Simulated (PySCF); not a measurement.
# How methods differ on the ionisation energy of Fm⁷²⁺

Fm⁷²⁺ [Ar] 3d10 → Fm⁷³⁺ [Ar] 3d9 [3d3/2^4 3d5/2^5, M_J = 5/2], as a difference of total energies. All numbers are calculated (PySCF 2.14, the two-component X2C-1e Hamiltonian, in an uncontracted even-tempered set (15 s from 27 bohr⁻², ratio 2.8; 13 p from 35 bohr⁻², ratio 2.8; 8 d from 35 bohr⁻², ratio 2.8; 3 f from 120 bohr⁻², ratio 3)). Correlated levels: [Ne] frozen; the 70 highest virtual spinors dropped. "Screened" scales the spin-orbit matrix elements by Boettger's factors to mimic the two-electron term; Breit and QED terms are absent.

| method | ionisation energy (eV) |
| --- | --- |
| GHF (spin-free) | 9314.9 |
| GMP2 (spin-free) | 9316.3 |
| GHF (screened spin-orbit) | 9199.9 |
| GMP2 (screened spin-orbit) | 9201.3 |

Breit and QED terms and the two-electron picture change are absent.

The spin-free rows lack the spin-orbit shift.

For comparison: 9200 ± 70 eV (theoretical estimate listed by NIST; NIST Atomic Spectra Database, ionization energies).
